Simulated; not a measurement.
Results of a calculation; reference values are marked as such.
Ionisation ladder of francium, from Fr XXIV to Fr XLV. Each ion is in the ground configuration listed by NIST, and IE = E(next ion) - E(this ion). Level of theory: scalar-relativistic Kohn-Sham, SCAN, spin-polarised, spherical densities, finite nucleus; open shells are filled with parallel spins first (spin-orbit coupling, left out, can overturn this in heavy ions); meta-GGA in the generalised Kohn-Sham scheme; Fermi nuclear charge, rms radius 5.6951 fm (a radial shooting solver on a logarithmic mesh with Libxc functionals).

| species | configuration | IE, Delta-SCF (eV) | -e(HOMO) (eV) | HOMO | <r> HOMO (bohr) | IE, NIST (eV) | kind | error (eV) |
|---|---|---|---|---|---|---|---|---|
| Fr XXIV | [Kr] 4d10 4f14 5s2 5p2 | 646.18 | 632.03 | 5p up | 0.753 | 690 | theory | -43.8 |
| Fr XXV | [Kr] 4d10 4f14 5s2 5p1 | 674.77 | 661.57 | 5p up | 0.746 | 720 | theory | -45.2 |
| Fr XXVI | [Kr] 4d10 4f14 5s2 | 797.28 | 783.49 | 5s | 0.686 | 810 | theory | -12.7 |
| Fr XXVII | [Kr] 4d10 4f14 5s1 | 831.84 | 817.92 | 5s up | 0.681 | 850 | theory | -18.2 |
| Fr XXVIII | [Kr] 4d10 4f14 | 964.99 | 937.97 | 4f | 0.377 | 910 | theory | +55.0 |
| Fr XXIX | [Kr] 4d10 4f13 | 1020.2 | 992.67 | 4f down | 0.373 | 980 | theory | +40.2 |
| Fr XXX | [Kr] 4d10 4f12 | 1076.3 | 1048.4 | 4f down | 0.368 | 1040 | theory | +36.3 |
| Fr XXXI | [Kr] 4d10 4f11 | 1133.5 | 1105.0 | 4f down | 0.364 | 1110 | theory | +23.5 |
| Fr XXXII | [Kr] 4d10 4f10 | 1191.5 | 1162.6 | 4f down | 0.360 | 1180 | theory | +11.5 |
| Fr XXXIII | [Kr] 4d10 4f9 | 1250.4 | 1221.1 | 4f down | 0.356 | 1250 | theory | +0.4 |
| Fr XXXIV | [Kr] 4d10 4f8 | 1310.2 | 1280.5 | 4f down | 0.352 | 1320 | theory | -9.8 |
| Fr XXXV | [Kr] 4d10 4f7 | 1391.5 | 1360.7 | 4f up | 0.346 | 1380 | theory | +11.5 |
| Fr XXXVI | [Kr] 4d10 4f6 | 1454.6 | 1423.3 | 4f up | 0.343 | 1460 | theory | -5.4 |
| Fr XXXVII | [Kr] 4d10 4f5 | 1518.6 | 1486.9 | 4f up | 0.339 | 1530 | theory | -11.4 |
| Fr XXXVIII | [Kr] 4d10 4f4 | 1583.5 | 1551.4 | 4f up | 0.336 | 1600 | theory | -16.5 |
| Fr XXXIX | [Kr] 4d10 4f3 | 1649.2 | 1616.7 | 4f up | 0.332 | 1670 | theory | -20.8 |
| Fr XL | [Kr] 4d10 4f2 | 1715.7 | 1682.9 | 4f up | 0.329 | 1740 | theory | -24.3 |
| Fr XLI | [Kr] 4d10 4f1 | 1783.0 | 1749.8 | 4f up | 0.326 | 1810 | theory | -27.0 |
| Fr XLII | [Kr] 4d10 | 2139.6 | 2109.6 | 4d | 0.347 | 2119 | theory | +20.6 |
| Fr XLIII | [Kr] 4d9 | 2203.2 | 2173.0 | 4d down | 0.344 | 2182 | theory | +21.2 |
| Fr XLIV | [Kr] 4d8 | 2267.0 | 2236.7 | 4d down | 0.342 | 2247 | theory | +20.0 |
| Fr XLV | [Kr] 4d7 | 2331.0 | 2300.7 | 4d down | 0.340 | 2317 | theory | +14.0 |

Reference values: NIST Atomic Spectra Database (exp. = measured, semi-emp. = semi-empirical, theory = theoretical value adopted there). The ionisation energy per charge of the ion left behind rises most, in proportion, at Fr XLII ([Kr] 4d10), from 43.488 to 50.944 eV. Open shells are spherical and high-spin; term and fine-structure splittings are not resolved. Spin-orbit splitting is averaged out at the scalar-relativistic level.

Run times: 23 timed runs behind this took 0.17 to 0.27 s of wall time each (median 0.21 s), on one thread (processor not recorded).
